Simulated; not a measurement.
The numbers below are computed, except where a source is named.
Cm I, 96 electrons, occupied as [Rn] 5f7 6d1 7s2.

Code: a radial shooting solver on a logarithmic mesh with Libxc functionals. Model: Dirac Kohn-Sham, PBE, spin-unpolarised, spherical densities, finite nucleus; open shells fill j = l - 1/2 first; Fermi nuclear charge, rms radius 5.8153 fm.

Energy parts (Ry):
| part | energy |
|---|---|
| total | -62679.0222 |
| kinetic | 78520.9236 |
| electron-nucleus | -163384.4574 |
| Hartree | 23220.7872 |
| exchange-correlation | -1036.2757 |

Orbitals (lengths in bohr, moments of r in powers of bohr; <r^-3> diverges for s and p1/2):
| orbital | occ. | eigenvalue (Ry) | <r^4> | <r^-3> | <1/r> | small-component weight |
|---|---|---|---|---|---|---|
| 1s1/2 | 2 | -9434.347 | 1.560e-07 | - | 132.4 | 1.41e-01 |
| 2s1/2 | 2 | -1791.269 | 0.00002069 | - | 33.81 | 3.34e-02 |
| 2p1/2 | 2 | -1732.058 | 0.00001164 | - | 33.83 | 3.37e-02 |
| 2p3/2 | 4 | -1383.746 | 0.00002368 | 41290 | 23.94 | 2.79e-02 |
| 3s1/2 | 2 | -458.4953 | 0.0007343 | - | 12.25 | 1.16e-02 |
| 3p1/2 | 2 | -430.9899 | 0.0006163 | - | 12.17 | 1.15e-02 |
| 3p3/2 | 4 | -349.8419 | 0.001033 | 10440 | 9.547 | 9.85e-03 |
| 3d3/2 | 4 | -306.0935 | 0.0006461 | 1866 | 9.451 | 9.74e-03 |
| 3d5/2 | 6 | -290.0356 | 0.0007469 | 1399 | 8.946 | 9.33e-03 |
| 4s1/2 | 2 | -119.8477 | 0.01458 | - | 5.255 | 4.26e-03 |
| 4p1/2 | 2 | -107.1852 | 0.01465 | - | 5.149 | 4.17e-03 |
| 4p3/2 | 4 | -85.57541 | 0.02326 | 2820 | 4.251 | 3.52e-03 |
| 4d3/2 | 4 | -65.39837 | 0.02379 | 477.4 | 4.075 | 3.30e-03 |
| 4d5/2 | 6 | -61.48208 | 0.02695 | 347.8 | 3.898 | 3.15e-03 |
| 4f5/2 | 6 | -34.91739 | 0.02668 | 88.19 | 3.647 | 2.81e-03 |
| 4f7/2 | 8 | -33.86007 | 0.02832 | 82.06 | 3.580 | 2.75e-03 |
| 5s1/2 | 2 | -27.24471 | 0.2491 | - | 2.363 | 1.43e-03 |
| 5p1/2 | 2 | -22.15082 | 0.2925 | - | 2.252 | 1.33e-03 |
| 5p3/2 | 4 | -16.77456 | 0.4693 | 698.4 | 1.914 | 1.10e-03 |
| 5d3/2 | 4 | -9.28044 | 0.7552 | 99.82 | 1.694 | 8.92e-04 |
| 5d5/2 | 6 | -8.47749 | 0.8688 | 71.52 | 1.625 | 8.41e-04 |
| 6s1/2 | 2 | -4.05188 | 5.980 | - | 0.9937 | 3.50e-04 |
| 6p1/2 | 2 | -2.54602 | 9.729 | - | 0.8812 | 2.80e-04 |
| 6p3/2 | 4 | -1.68009 | 18.83 | 105.4 | 0.7333 | 2.03e-04 |
| 5f5/2 | 6 | -0.50854 | 7.969 | 8.950 | 1.100 | 4.17e-04 |
| 5f7/2 | 1 | -0.40715 | 9.776 | 8.041 | 1.066 | 3.95e-04 |
| 7s1/2 | 2 | -0.32610 | 450.2 | - | 0.3254 | 3.88e-05 |
| 6d3/2 | 1 | -0.16469 | 289.9 | 5.450 | 0.4276 | 6.69e-05 |
| 6d5/2 | 0 | -0.12404 | 439.4 | 3.406 | 0.3911 | 5.55e-05 |

The highest occupied level is 6d3/2 at -2.241 eV. The electron density at the nucleus is 8.671e+06 e/bohr^3. For comparison, the ionisation energy in NIST's Atomic Spectra Database is 5.992 eV (measured). In exact Kohn-Sham theory the highest level is minus the ionisation energy, but local and semilocal functionals leave it too shallow, through self-interaction and a potential that decays too fast; potentials with the right tail come closer. The density falls to 0.001 e/bohr^3 at r = 5.21 bohr.

Beside tabulated values, note that spin-unpolarised runs miss the spin-polarisation part of the exchange energy of open shells.

Time and hardware: the run behind this needed 0.2 s of wall time on one thread (processor not recorded).
